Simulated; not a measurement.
Program: an electronic-structure code. Geometries: PBE0-D4/def2-TZVP. ΔE: electronic, gas phase. CCSD(T)/CBS is the MP2 limit (def2-TZVPP, def2-QZVPP) plus CCSD(T) − MP2 in def2-TZVPP, frozen cores. For Br outer-core shells are correlated without core-valence functions, which leaves a few kJ/mol of doubt a bond. Scalar relativity is left out up to krypton. Each species was taken in one conformer, which may not be the lowest.

`BCBC` + HBr → `BBr` + `CBC`  (ligand exchange at a B–C bond)

`BCBC`:

Z-matrix (Å, degrees):
```
C
B 1 1.568
B 1 1.548 2 107.0
H 1 1.100 2 104.6 3 112.6
H 1 1.090 2 112.7 3 -125.4
C 2 1.557 1 123.0 3 -73.4
H 2 1.202 1 118.7 3 105.6
H 3 1.198 1 120.1 2 70.4
H 3 1.197 1 121.4 2 -107.5
H 6 1.092 2 115.5 1 -0.0
H 6 1.097 2 109.7 1 123.1
H 6 1.097 2 109.3 1 -123.0
```

HBr:

```xyz
2

Br    0.707   -0.060    0.036
H    -0.707    0.060   -0.036
```

`BBr`:

Z-matrix (Å, degrees):
```
B
Br 1 1.891
H 1 1.188 2 117.8
H 1 1.188 2 117.8 3 180.0
```

`CBC`:

```xyz
10

C     0.228   -1.121   -0.774
B    -0.291    0.296   -0.391
C    -0.057    0.949    1.003
H     1.120   -0.950   -1.398
H    -0.459   -1.684   -1.411
H     0.546   -1.741    0.068
H    -0.908    0.920   -1.217
H     0.111    2.028    0.962
H     0.717    0.475    1.611
H    -1.007    0.827    1.547
```

```
species  CCSD(T)/CBS(def2) energy (Eh)
 `BCBC`                     -130.49141
    HBr                    -2573.91920
  `BBr`                    -2599.32470
  `CBC`                     -105.11307
```

**Question.** Work out ΔE.

**Answer.** ΔE = (-2599.32470) + (-105.11307) − (-130.49141) − (-2573.91920) = -0.02716 Eh = -0.74 eV.

Largest T1 diagnostic among the species: 0.011.

In def2-TZVPP, CCSD(T) changes the Hartree–Fock value by +0.08 eV (the triples alone add +0.00 eV) and MP2 changes it by +0.06 eV. Leaving LDA and LC-ωPBE aside and taking each functional with its dispersion term where it has one, the values, not all of them listed here, spread over 0.07 eV, from B2PLYP to revPBE-D4. LDA lies +0.09 eV from PBE without D4. The D4 term adds +0.04 eV with B3LYP and +0.02 eV with PBE0; it sums over pairs of atoms, weighted by their polarisabilities, and B3LYP, whose exchange is more repulsive, gets the larger term.

B3LYP here is the variant with VWN-RPA as its local correlation; programs differ in this.

Wall-clock times of runs on species here (2 to 12 atoms): PBE-D4/def2-TZVPP single point (4 runs), 0.55 to 3.9 s each; LC-wPBE/def2-TZVPP single point (2 runs), 0.55 to 3.8 s each; PBE0-D4/def2-TZVPP single point (4 runs), 0.5 to 4 s each; CCSD(T)/def2-TZVPP single point (4 runs), 0.89 s to 8.6 min each; CCSD(T)/def2-QZVPP single point (2 runs), 6.5 to 42 s each; PBE0-D4/def2-TZVP vibrational analysis (4 runs), 3.5 s to 3.3 min each. They ran on 2 threads of AMD EPYC 7R13 or Arm Neoverse V1 (where recorded). Some hosts were shared, so the times are rough. The program was a development build.
